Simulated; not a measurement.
Harmonic frequencies (cm⁻¹) at PBE0-D4/def2-TZVP from the program: 122, 178, 204, 326, 450, 695, 701, 734, 2216.

Q: Which molecule is it?
A. `[I][Ge]([I])([I])[I]`
B. `[F][Ge]([F])([F])[Cl]`
C. `[F][GeH]([Cl])[Br]`
D. `[OH][GeH2][F]`

A: C.

Wall times of runs on species here: PBE0-D4/def2-TZVP vibrational analysis (4 runs), 44 to 72 s each. They ran on 2 to 4 threads of AMD EPYC 7R13 or Arm Neoverse V2 (where recorded), plus one NVIDIA H100 GPU for one of the runs. Some shared hosts and GPUs; development build.
